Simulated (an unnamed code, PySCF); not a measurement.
System: CF2 (charge 0, singlet). SMILES: F[C]F
Structure (B3LYP-D3(BJ)/def2-TZVP (unnamed code) minimum search):
```
C
F 1 1.3036
F 1 1.3036 2 104.75
```

Wanted: atomisation energy, in kcal/mol. Set-up: atomisation electronic, to ground-state atoms; no spin-orbit coupling; no dispersion term unless named; open shells spin-unrestricted; non-relativistic. Ab initio and DFT rows: single points at B3LYP-D3(BJ) geometries (unnamed code). The Hartree-Fock reference of F[C]F is unstable towards a lower, spin-broken solution.

```csv
species,coefficient,"E at HF/STO-3G (unnamed code), Eh","E at M06-2X/def2-TZVPD (PySCF), Eh"
F[C]F,-1,-233.39945,-237.72414
C atom,+1,-37.19839,-37.84258
F atom,+2,-97.98651,-99.73422
```

 1 Eh = 627.5095 kcal/mol.

### Question
Work the quantity out at each level.

### Answer

- HF/STO-3G: the sum of coefficient times E is 0.22804 Eh, or 143.10 kcal/mol. Result: 143.1 kcal/mol.
- M06-2X/def2-TZVPD: the sum of coefficient times E is 0.41312 Eh, or 259.24 kcal/mol. Result: 259.2 kcal/mol.
